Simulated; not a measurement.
All-electron atom: the nobelium ion No13+ in [Xe] 4f14 5d9 5f7 6s2 6p3 (not the ground configuration). Calculated with a radial shooting solver on a logarithmic mesh with Libxc functionals: scalar-relativistic Kohn-Sham, BLYP, spin-polarised, spherical densities, finite nucleus; open shells are filled with parallel spins first (spin-orbit coupling, left out, can overturn this in heavy ions); Fermi nuclear charge, rms radius 5.9 fm (estimated from 0.836 A^(1/3) + 0.57 fm).

Unscreened Slater integrals over Kohn-Sham orbitals (hartree). They are taken over the spin-up orbitals.

integral,value
"F0(6p,6p)",0.73805
"F2(6p,6p)",0.40764
"F0(6p,5f)",0.84386
"F2(6p,5f)",0.36690
"G2(6p,5f)",0.17781
"G4(6p,5f)",0.14568
"F0(6p,6s)",0.78425
"G1(6p,6s)",0.49403
"F0(6p,5d)",0.87688
"F2(6p,5d)",0.32861
"G1(6p,5d)",0.093865
"G3(6p,5d)",0.094375
"F0(5f,5f)",1.0924
"F2(5f,5f)",0.56636
"F4(5f,5f)",0.38076
"F6(5f,5f)",0.28410
"F0(5f,6s)",0.93223
"G3(5f,6s)",0.24675
"F0(5f,5d)",1.1812
"F2(5f,5d)",0.60425
"F4(5f,5d)",0.40526
"G1(5f,5d)",0.74722
"G3(5f,5d)",0.47165
"G5(5f,5d)",0.34081
"F0(6s,6s)",0.84706
"F0(6s,5d)",0.97807
"G2(6s,5d)",0.17369
"F0(5d,5d)",1.3001
"F2(5d,5d)",0.68993
"F4(5d,5d)",0.47373

Derived for the open shells (J is the average intra-shell exchange parameter used in DFT+U). 5d: Racah B = F2/49 - 5 F4/441 = 0.008709 hartree, C = 35 F4/441 = 0.03760 hartree, C/B = 4.32, F4/F2 = 0.687, J = (F2 + F4)/14 = 0.08312 hartree. 5f: F4/F2 = 0.672, F6/F2 = 0.502, J = (286 F2 + 195 F4 + 250 F6)/6435 = 0.04775 hartree. 6p: J = F2/5 = 0.08153 hartree.

The calculation behind this took 0.4 s (wall time) on one thread (processor not recorded).
